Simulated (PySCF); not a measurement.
PySCF 2.14 output of an unrestricted PBE0 calculation on a single atom or ion in aug-cc-pwCVDZ-PP with ECP60MDF, with a scalar-relativistic core potential:

```
SCF conv_tol = 1e-09
number electrons alpha = 14  beta = 10
    C. Adamo and V. Barone.,  J. Chem. Phys. 110, 6158 (1999)
    M. Ernzerhof and G. E. Scuseria.,  J. Chem. Phys. 110, 5029 (1999)
cycle= 1 E= -261.246204753583  delta_E= -0.0069  |g|= 0.0119  |ddm|= 0.555
cycle= 2 E= -261.246287279245  delta_E= -8.25e-05  |g|= 0.00625  |ddm|= 0.0572
cycle= 3 E= -261.24629727135  delta_E= -9.99e-06  |g|= 0.00112  |ddm|= 0.0166
cycle= 4 E= -261.246297726605  delta_E= -4.55e-07  |g|= 0.000116  |ddm|= 0.00322
cycle= 5 E= -261.246297736017  delta_E= -9.41e-09  |g|= 7.1e-06  |ddm|= 0.000579
cycle= 6 E= -261.246297736052  delta_E= -3.54e-11  |g|= 4.31e-07  |ddm|= 3.82e-05
converged SCF energy = -261.246297736052  <S^2> = 6.0022996  2S+1 = 5.0009198
```

The run itself started from symmetry-adapted Hartree-Fock orbitals and held the occupation by maximum overlap, on a logarithmic radial grid, so the iterations belong to that start.

**Question.** Which element, charge and spin multiplicity is this?

**Answer.** At⁺ (astatine, charge +1), multiplicity 5; the state was [Xe] 4f14 5d10 6s1 6p4 6d1, one real determinant (an excited configuration).

⟨L²⟩ = 8.00 against 12 for a pure F term, so this real determinant mixes terms. Energies and moments cover only the electrons outside the core potential. Spin-orbit coupling is strong in this species (close to jj coupling), so the high-spin LS determinant is a model state, not a physical level. The outer electron is Rydberg-like, and this basis confines it to a smaller radius and binds it less than a complete one would.
